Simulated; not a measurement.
Calculated with an electronic-structure code (gas phase, PBE0-D4/def2-TZVP geometries, no zero-point term in ΔE). CBS: MP2 limit from def2 TZ/QZ plus the TZ coupled-cluster correction, frozen cores. This one scheme is used for every species. DFT in def2-TZVPP. For Br, Ge outer-core shells are correlated without core-valence functions, which leaves a few kJ/mol of doubt a bond. Scalar relativity is left out up to krypton. One conformer a species, not always the lowest.

Consider the ligand exchange at a Ge–C bond: `F[CH]([GeH3])Br` + `N[SiH2][SiH3]` → `[SiH3][SiH2][NH][GeH3]` + `FCBr`.

`F[CH]([GeH3])Br`:

Cartesian coordinates in Å:
```
F 1.076 0.123 -1.627
C 0.066 0.539 -0.810
Ge -0.150 -0.691 0.732
Br 0.459 2.335 -0.167
H -0.837 0.649 -1.411
H 1.144 -0.650 1.549
H -0.410 -2.102 0.181
H -1.348 -0.204 1.554
```

`N[SiH2][SiH3]`:

```xyz
10

N     0.277    1.756   -0.210
Si   -0.663    0.436    0.380
Si    0.348   -1.564   -0.295
H     1.270    1.772   -0.045
H    -0.103    2.689   -0.182
H    -2.025    0.562   -0.206
H    -0.845    0.385    1.866
H     1.772   -1.591    0.145
H     0.317   -1.717   -1.774
H    -0.347   -2.728    0.321
```

`[SiH3][SiH2][NH][GeH3]`:

Cartesian coordinates in Å:
```
Si -2.113 0.850 -1.205
Si -0.191 -0.430 -0.807
N 0.750 0.288 0.445
Ge 1.853 -0.582 1.635
H -3.022 0.833 -0.027
H -2.856 0.342 -2.392
H -1.728 2.266 -1.471
H -0.559 -1.798 -0.348
H 0.538 -0.594 -2.103
H 0.907 1.283 0.386
H 3.279 -0.755 1.074
H 1.916 0.254 2.925
H 1.225 -1.958 1.889
```

`FCBr`:

Cartesian coordinates in Å:
```
F 0.731 0.834 -0.814
C -0.080 0.150 0.024
Br 0.441 -1.711 0.110
H 0.009 0.551 1.031
H -1.101 0.176 -0.351
```

Q: Is it downhill or uphill in electronic energy at CCSD(T)/CBS, and by how much? (Estimate.)

A: the program gave: Downhill: ΔE = -36.1 kJ/mol.

Q: What do these levels give: PBE-D4, ωB97M-V, PBE, PBE0, CCSD/def2-TZVPP, SCS-MP2/def2-QZVPP? (Estimate.)

A: the program gave: PBE-D4 -30.1, ωB97M-V -35.1, PBE -29.0, PBE0 -34.4, CCSD/def2-TZVPP -41.6, SCS-MP2/def2-QZVPP -41.7 kJ/mol.

Largest T1 diagnostic among the species: 0.012.

In def2-TZVPP, CCSD(T) changes the Hartree–Fock value by +12.7 kJ/mol (the triples alone add +1.5 kJ/mol) and MP2 changes it by +11.9 kJ/mol. From PBE to PBE0 (25 % exact exchange), in def2-TZVPP and without D4, ΔE moves by −5.4 kJ/mol.

Wall times of runs on species here (5 to 13 atoms): PBE-D4/def2-TZVPP single point (4 runs), 0.8 to 6 s each on 2 to 4 threads; B97M-V/def2-TZVPP single point (3 runs), 2.6 to 15 s each on 2 to 4 threads; wB97M-V/def2-TZVPP single point (4 runs), 2.9 to 19 s each on 2 to 4 threads; CCSD(T)/def2-QZVPP single point, 20 s on one NVIDIA H100 GPU, with 2 threads; PBE0-D4/def2-TZVP relaxation (4 runs), 6.5 to 37 s each on 2 to 4 threads; PBE0-D4/def2-TZVP vibrational analysis (2 runs), 14 to 79 s each on 2 to 4 threads. They ran on AMD EPYC 9R45 or Arm Neoverse V2 (where recorded). Some hosts and some GPUs were shared with other jobs. The program was a development build.
